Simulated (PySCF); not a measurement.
Geometry (Å), X unknown:
| atom | x | y | z |
| --- | --- | --- | --- |
| C1 | 1.65 | 0.29 | -0.18 |
| X2 | 0.05 | -0.74 | 0.33 |
| C3 | -1.67 | 0.18 | 0.66 |
| H4 | 2.58 | -0.20 | 0.15 |
| H5 | 1.62 | 1.31 | 0.21 |
| H6 | 1.70 | 0.35 | -1.28 |
| H7 | 0.13 | -2.31 | 0.47 |
| H8 | -2.54 | -0.48 | 0.52 |
| H9 | -1.78 | 1.07 | 0.02 |
| H10 | -1.69 | 0.52 | 1.71 |

Total charge 0, multiplicity 1, PBE0-D3(BJ)/def2-SVP geometry.

GIAO shieldings of the other atoms, PBE0, dyall-v2z on X and pcJ-1 elsewhere, two-component X2C with screened spin–orbit coupling, gas phase (PySCF).

```json
{"atoms": "C1/C3", "spin-free (ppm)": "182.5", "with spin–orbit (ppm)": "181.7"}
{"atoms": "H4/H5/H6/H8/H9/H10", "spin-free (ppm)": "31.01", "with spin–orbit (ppm)": "30.99"}
{"atoms": "H7", "spin-free (ppm)": "24.65", "with spin–orbit (ppm)": "23.11"}
```

The difference holds spin–orbit coupling.

What is X, and roughly what is its own shielding with spin–orbit coupling?

## Answers

X is gallium (Ga); σ = 1232 ppm at X2. The compound is SMILES [GaH]([CH3])[CH3], C$_{2}$H$_{7}$Ga.

Cost: of two timed runs behind this (PBE0/pcJ-1 Ga:dyall-v2z NMR shielding; inputs of 10 atoms), the shorter took 22 s of wall time and the longer 62 s, on one thread of Arm Neoverse V2. The hosts were shared, so the times are rough.
